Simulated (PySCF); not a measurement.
Working out the ionisation energy of Sc³⁺

Sc³⁺ [Ar] (1S) → Sc⁴⁺ [Ne] 3s2 3p5 (2P). Computed with PySCF 2.14 in an even-tempered Gaussian basis (19 s from 0.09 bohr⁻², ratio 2.5; 13 p from 0.12 bohr⁻², ratio 2.5; 5 d from 1.9 bohr⁻², ratio 2.7; 5 f from 2.9 bohr⁻², ratio 2.7), with no relativity, point nucleus. Frozen: 1s2; the 21 highest virtual orbitals dropped. Energies in hartree (1 hartree = 27.21139 eV):

```csv
part,Sc³⁺ (lower),Sc⁴⁺ (upper)
UHF,-758.210375,-755.554251
CCSD correlation,-0.555251,-0.530476
(T),-0.005242,-0.004974
```

Question: What does Hartree-Fock give?

Answer: (-755.554251) − (-758.210375) = 2.656124 hartree = 72.277 eV.

Question: What do CCSD and CCSD(T) give?

Answer: The CCSD correlation energies differ by 0.024775 hartree = 0.674 eV and the triples by 0.000268 hartree = 0.007 eV, so CCSD gives 72.951 eV and CCSD(T) 72.958 eV.

A first-order spin-orbit estimate adds -0.166 eV to CCSD(T) (outer shells), giving 72.792 eV against 73.489 eV (measured; NIST Atomic Spectra Database, ionization energies).

The calculation is non-relativistic.

What remains against the reference includes basis incompleteness, the frozen core and higher excitations.

Of two of the runs behind this (PySCF), the shorter took 18 s of wall time and the longer 97 s, on 2 threads of Arm Neoverse N1. The hosts were shared with other jobs. Work shared with other runs, such as the integrals, isn't counted.
